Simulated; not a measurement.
Mc I, configuration [Rn] 5f14 6d9 7s2 7p4 (a chosen configuration; the ground configuration is not known). Calculated with a radial shooting solver on a logarithmic mesh with Libxc functionals: scalar-relativistic Kohn-Sham, PW91, spin-polarised, spherical densities, point nucleus; open shells are filled with parallel spins first (spin-orbit coupling, left out, can overturn this in heavy ions).

Local quantities along the radius. ELF = 1/(1 + alpha^2) is the electron localisation function; alpha = (tau - tau_W)/tau_unif compares the Pauli kinetic energy density with that of the uniform gas (summed over spins). tau is taken from the large components.

```
   r/bohr * ELF (the largest magnitude, 0.999, reaches the edge; | marks zero)
 0.001338 |                                                      *
 0.001843 |                                                      *
 0.002538 |                                                      *
 0.003496 |                                                      *
 0.004814 |                                                    *
  0.00663 |                                             *
  0.00913 |                            *
  0.01257 |                 *
  0.01731 |                         *
  0.02384 |                                       *
  0.03284 |                                       *
  0.04522 |                       *
  0.06227 |                      *
  0.08576 |                                     *
   0.1181 |                          *
   0.1626 |                      *
    0.224 |                                     *
   0.3084 |                    *
   0.4248 |                           *
    0.585 |                                 *
   0.8056 |                       *
    1.109 |                             *
    1.528 |                          *
    2.104 |                        *
    2.897 |                            *
     3.99 |                           *
    5.495 |           *
    7.567 |*
    10.42 *
```

On this mesh the ELF has minima near r = 0.013, 0.053, 0.14, 0.36, 0.81, 1.8 bohr, which separate the shells, and maxima near 0.028 (0.76), 0.086 (0.69), 0.22 (0.70), 0.50 (0.64), 1.1 (0.54), 3.4 (0.55).

The run behind this took 0.61 s of wall time on one thread of Arm Neoverse N1. The host was shared with other jobs.
